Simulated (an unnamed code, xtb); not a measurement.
PBE against PBE0 for GaH(CH3)2, multiplicity 1. Each level is taken at its own relaxed geometries (xtb for GFN2-xTB; the unnamed code for the rest; where no basis is named, def2-TZVP; DFT functionals carry a dispersion term only where D3 is named).

The structure compared is the lowest at PBE0 among those that both levels reach and that pass the checks made (modes over 15 cm⁻¹, clear bonding, no singlet with degenerate open orbitals and, where defined, T1 under 0.022 for singlets or 0.03 for open shells and <S²> within 0.1 of the pure value). Its geometry at PBE0:

```xyz
10

Ga     0.6616     0.0000     0.2200
H      2.1618     0.0000     0.7186
C     -0.2335     1.7312    -0.0776
H      0.3185     2.3164    -0.8189
H     -1.2639     1.6219    -0.4188
H     -0.2329     2.3176     0.8459
C     -0.2335    -1.7312    -0.0776
H      0.3185    -2.3164    -0.8189
H     -0.2329    -2.3176     0.8459
H     -1.2639    -1.6219    -0.4188
```
Charge 0, spin multiplicity 1.

```json
[
 {"quantity": "mean C–Ga bond (Å)", "GFN2-xTB": "2.032", "PBE": "1.984", "PBE0": "1.972", "PBE − PBE0": "+0.013"},
 {"quantity": "mean C–H bond (Å)", "GFN2-xTB": "1.094", "PBE": "1.100", "PBE0": "1.093", "PBE − PBE0": "+0.007"},
 {"quantity": "mean Ga–H bond (Å)", "GFN2-xTB": "1.596", "PBE": "1.590", "PBE0": "1.581", "PBE − PBE0": "+0.009"},
 {"quantity": "highest mode (cm⁻¹)", "GFN2-xTB": "2944", "PBE": "3067", "PBE0": "3146", "PBE − PBE0": "-79"},
 {"quantity": "harmonic zero-point energy (kcal/mol)", "GFN2-xTB": "45.61", "PBE": "47.17", "PBE0": "48.53", "PBE − PBE0": "-1.36"}
]
```

The ab initio and DFT runs are restricted. Only some starts were tried; other isomers or loose complexes may lie lower. Modes are matched by rank, not by symmetry. 

PBE0 is itself an approximate functional, so these are differences between two approximations. Differences are taken before rounding.
Bonds are judged by distance (1.2 times the sum of covalent radii, 1.32 for bridging hydrogen, 1.5 where pieces are held stiffly; atoms across a flat four-ring of two O, N, S or halogen bridges, and doubly bridged s-block atoms, are not joined).
